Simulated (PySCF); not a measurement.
Isomers of CH6B2O. Gas-phase values, no solvent. One relaxed conformer stands for each flexible species; it need not be the lowest. Strings in code marks are SMILES.

The vertical ionisation energy (Delta-SCF) from two functionals at the same geometries (B3LYP-D3(BJ)/def2-TZVP), both in PySCF: PBE-D3(BJ)/def2-TZVP and M06-2X/def2-TZVP. Delta-SCF ions had no search for a lower state. 

| species | PBE-D3(BJ)/def2-TZVP (eV) |
|---|---|
| `CBBO` (C–B–B–O torsion -95°, B–B–O–H torsion 0°) | 9.43 |
| `BBOC` | 9.74 |
| `BC(B)O` | 10.27 |
| `BCOB` | 10.40 |
| `B(B)CO` | 9.62 |
| `CB(B)O` | 9.76 |

### Question
What does M06-2X/def2-TZVP give for each?

### Answer

- `CBBO` (C–B–B–O torsion -95°, B–B–O–H torsion 0°): 10.02
- `BBOC`: 10.25
- `BC(B)O`: 10.70
- `BCOB`: 11.15
- `B(B)CO`: 10.35
- `CB(B)O`: 10.25
Over these rows, drawn at random from the members with no instability flagged (it was tested for open shells, ions and some series alone), PBE minus M06-2X: mean -0.58 eV, from -0.75 eV to -0.43 eV.
